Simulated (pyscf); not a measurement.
## F–C(F)(O–SiH₃)–O–SiH₃, singlet

Gas-phase minimum from PySCF at ωB97X-D3(BJ)/def2-SVP, one conformer. F–C(F)(O–SiH₃)–O–SiH₃ lies 35.2 kcal/mol over its isomer F–CH(F)–O–SiH₂–O–SiH₃ (electronic energy, ωB97M-D3(BJ)). 

SMILES: FC(F)(O[SiH3])O[SiH3]
```xyz
13

F     -1.3658     0.7141    -2.5820
C     -0.4194     0.5271    -1.6400
F      0.5898    -0.1419    -2.2657
O      0.0195     1.7113    -1.1907
Si     0.1309     2.0946     0.4634
O     -0.9086    -0.2400    -0.6285
Si    -1.0989    -1.9322    -0.7005
H      1.0002     1.1143     1.1646
H     -1.2173     2.1463     1.0831
H      0.7569     3.4389     0.4641
H      0.2039    -2.5957    -0.4415
H     -1.6318    -2.3103    -2.0334
H     -2.0664    -2.2384     0.3799
```

Bonded distances (Å): F1–C2 1.348, C2–F3 1.363, C2–O4 1.340, C2–O6 1.361, O4–Si5 1.702, Si5–H8 1.486, Si5–H9 1.485, Si5–H10 1.483, O6–Si7 1.704, Si7–H11 1.485, Si7–H12 1.484, Si7–H13 1.482. Bond angles (°): F1–C2–F3 105.5, F1–C2–O4 110.0, F1–C2–O6 110.2, F3–C2–O4 110.2, F3–C2–O6 109.3, O4–C2–O6 111.5, C2–O4–Si5 123.1, O4–Si5–H8 110.4, O4–Si5–H9 110.7, O4–Si5–H10 103.4, H8–Si5–H9 110.9, H8–Si5–H10 110.5, H9–Si5–H10 110.6, C2–O6–Si7 124.6 (the first ones only).

Properties at ωB97X-D3(BJ)/def2-SVP:

```
Quantity                                                                                                                                                                                                                                                                                          Value
---------------------------------------------------------------------------------------------------------------------  --------------------------------------------------------------------------------------------------------------------------------------------------------------------------------
Harmonic wavenumbers, unscaled                                                                                         32, 52, 103, 122, 184, 185, 382, 432, 549, 558, 616, 698, 719, 726, 742, 797, 919, 954, 963, 969, 972, 973, 988, 1066, 1200, 1280, 1354, 2290, 2297, 2298, 2303, 2310, 2314 cm⁻¹
Zero-point energy                                                                                                                                                                                                                                                                         46.2 kcal/mol
Rotational symmetry number                                                                                                                                                                                                                                                                            1
Entropy of this conformer at 298 K and 1 atm, rigid rotor and harmonic oscillator, modes under 100 cm⁻¹ raised to 100                                                                                                                                                                   390.7 J/(mol K)
Dipole moment                                                                                                                                                                                                                                                                                    2.42 D
```

Single-point totals, which compare only within one level:

```json
[
 {"level": "ωB97X-D3(BJ)/def2-TZVP", "total energy (hartree)": "-971.21215"},
 {"level": "PBE/def2-TZVP", "total energy (hartree)": "-970.39830"},
 {"level": "r²SCAN/def2-TZVP", "total energy (hartree)": "-970.87797"},
 {"level": "B3LYP-D3(BJ)/def2-TZVP", "total energy (hartree)": "-971.16843"},
 {"level": "PBE0-D3(BJ)/def2-TZVP", "total energy (hartree)": "-970.47084"},
 {"level": "M06-2X/def2-TZVP", "total energy (hartree)": "-970.92631"},
 {"level": "ωB97M-D3(BJ)/def2-TZVP", "total energy (hartree)": "-971.26786"}
]
```

The lowest mode is so soft that the shape along it may change with the basis. Soft torsions are taken as harmonic, which can shift the entropy by several J/(mol K).
